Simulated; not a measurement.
Input (r2SCANh/def2-TZVPD):

Input:
```yaml
crystal:
  periodic: [false, false, false]
  atoms:
    - {symbol: C, position_ang: [1.24889928, 0.11989250, 0.43704499]}
    - {symbol: C, position_ang: [0.09848013, 0.00945395, 0.03446254]}
    - {symbol: C, position_ang: [-1.16217014, -0.11156663, -0.40669463]}
    - {symbol: H, position_ang: [2.25840526, 0.21680359, 0.79031569]}
    - {symbol: H, position_ang: [-1.65635077, 0.71686991, -0.91200534]}
    - {symbol: H, position_ang: [-1.71331014, -1.04035242, -0.26718776]}
basis:
  gaussian:
    orbitals: def2-TZVPD
hamiltonian:
  xc: {name: r2SCANh}
total_charge: 1
output: {forces: true}
```

Output:

```
WARN dft: RAYON_NUM_THREADS=1 ignored (pool sized by the plan → 1); use --threads N
Functional definition: r2SCANh
integrals: 0.03 GiB planned
675 factors; their error is unknown
mean field: 0.44 GiB planned
mean field evaluation 1: about -3139.6030 eV, gradient 5.5e1 eV
mean field evaluation 2: about -3138.0751 eV, gradient 5.8e1 eV
mean field evaluation 4: about -3146.6161 eV, gradient 9.0e0 eV
mean field evaluation 8: about -3146.8505 eV, gradient 2.7e-1 eV
mean field evaluation 16: about -3146.8255 eV, gradient 8.7e-5 eV
mean field -3146.82545190 eV, -115.6437023625 hartree, gradient 8.7e-5 eV, S^2 0.000000; 0 other end points of the search recorded, 0 dependent functions left out
the calculation of the forces begins
reference -3146.82546027 eV, -115.6437026699 hartree; 10, 10 occupied and 128, 128 virtual orbitals, 675 factors
Total energy: -3146.82546027 eV, -115.6437026699 hartree
Atom 0 at     1.248899     0.119892     0.437045 Å, force    -0.001668    -0.000160    -0.000584 eV/Å
Atom 1 at     0.098480     0.009454     0.034463 Å, force    -0.129168    -0.012400    -0.045202 eV/Å
Atom 2 at    -1.162170    -0.111567    -0.406695 Å, force     0.118477     0.011374     0.041460 eV/Å
Atom 3 at     2.258405     0.216804     0.790316 Å, force    -0.020446    -0.001963    -0.007155 eV/Å
Atom 4 at    -1.656351     0.716870    -0.912005 Å, force     0.016325    -0.000831     0.006623 eV/Å
Atom 5 at    -1.713310    -1.040352    -0.267188 Å, force     0.016481     0.003980     0.004857 eV/Å
Dipole moment:    -0.088404    -0.008487    -0.030937 e Å
```
